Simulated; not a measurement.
Spin states of MoH3, started trigonal planar. Each multiplicity (2, 4) was relaxed separately, from its own PBE0/def2-TZVP with def2 ECPs geometry; that of the doublet:

```xyz
4

Mo    -0.0118     0.0019     0.4766
H      1.5663    -0.0024    -0.1205
H     -0.7752     1.3539    -0.1840
H     -0.7793    -1.3534    -0.1720
```

Charge 0. Energies are electronic, without zero-point terms. Only these multiplicities were tried. The multiplicity alone is fixed; the spatial state is the one that the search reached.

Results with CCSD(T)/def2-TZVP with def2 ECPs (unrestricted):

```
state    ΔE (kcal/mol)  <S²> of the reference  point group                                        bonding  Hessian
-------  -------------  ---------------------  -----------  ---------------------------------------------  -------
doublet           14.4                   1.77          C3v  same bonds, pyramidal, angles summing to 325°  minimum
quartet            0.0                   3.87          C3v  same bonds, pyramidal, angles summing to 324°  minimum
```

- doublet: distances Mo1–H2 1.698 Å, Mo1–H3 1.698 Å, Mo1–H4 1.698 Å; angles at Mo1 108, 108, 108°.
- quartet: distances Mo1–H2 1.699 Å, Mo1–H3 1.699 Å, Mo1–H4 1.699 Å; angles at Mo1 108, 108, 108°.

Frozen orbitals beyond the core potentials: 0. Spin–orbit coupling is left out, which matters for heavy atoms.
doublet: <S²> of the reference determinant is 1.77 against 0.75 for a pure state, so the energy is that of a mixture of spin states.
quartet: <S²> of the reference determinant is 3.87 against 3.75 for a pure state.
